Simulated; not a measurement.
Values are calculated unless marked as measured or tabulated.
All-electron atom: Hs2+ in [Rn] 5f14 6d5 7p1 (not the ground configuration). Level of theory: scalar-relativistic Kohn-Sham, SCAN, spin-polarised, spherical densities, finite nucleus; open shells are filled with parallel spins first (spin-orbit coupling, left out, can overturn this in heavy ions); meta-GGA in the generalised Kohn-Sham scheme; Fermi nuclear charge, rms radius 5.97 fm (estimated from 0.836 A^(1/3) + 0.57 fm) (a radial shooting solver on a logarithmic mesh with Libxc functionals).

Local quantities along the radius. ELF = 1/(1 + alpha^2) is the electron localisation function; alpha = (tau - tau_W)/tau_unif compares the Pauli kinetic energy density with that of the uniform gas (summed over spins); s = |grad rho|/(2 (3 pi^2)^(1/3) rho^(4/3)) is the reduced gradient; 4 pi r^2 rho is in e/bohr; -r V(r) is the screened charge that the Kohn-Sham potential of spin up presents (atomic units). tau is taken from the large components.

r (bohr),ELF,alpha,s,4 pi r^2 rho,-r V(r)
0.001408,0.999,0.02470,0.8441,76.28,106.9
0.001939,0.999,0.03446,0.7722,100.8,106.4
0.002648,0.997,0.05132,0.7327,126.6,105.8
0.003647,0.993,0.08507,0.7223,150.6,105.0
0.005023,0.975,0.1591,0.7406,165.3,103.9
0.006862,0.901,0.3313,0.7749,165.1,102.6
0.00945,0.644,0.7441,0.7747,151.9,100.5
0.01301,0.361,1.331,0.6174,141.4,98.33
0.01778,0.396,1.236,0.3589,156.7,95.17
0.02448,0.659,0.7188,0.2898,199.6,91.69
0.03372,0.748,0.5806,0.3949,223.6,87.00
0.04606,0.521,0.9594,0.4788,195.4,81.19
0.06343,0.362,1.327,0.2751,179.2,74.60
0.08735,0.650,0.7335,0.2245,217.8,67.14
0.1193,0.603,0.8114,0.4061,195.1,58.23
0.1643,0.340,1.394,0.2542,148.0,49.39
0.2263,0.677,0.6909,0.2239,170.9,40.34
0.3092,0.549,0.9071,0.5022,114.5,30.89
0.4258,0.338,1.399,0.2716,66.04,23.57
0.5864,0.653,0.7282,0.3034,65.53,16.77
0.8075,0.482,1.038,0.4767,39.61,10.86
1.103,0.496,1.008,0.5136,21.55,7.207
1.519,0.552,0.9000,0.7241,10.30,4.854
2.092,0.389,1.252,1.011,3.733,4.022
2.858,0.280,1.604,1.331,1.301,3.150
3.936,0.199,2.007,2.260,0.3629,2.656
5.421,0.061,3.919,5.618,0.05115,2.320
7.405,0.003,19.35,20.50,0.002371,2.132

On this mesh the ELF has minima near r = 0.015, 0.063, 0.16, 0.36, 0.94 bohr, which separate the shells, and maxima near 0.034 (0.75), 0.10 (0.70), 0.27 (0.70), 0.59 (0.65), 1.3 (0.56).

The run behind this took 0.36 s on one thread (processor not recorded).
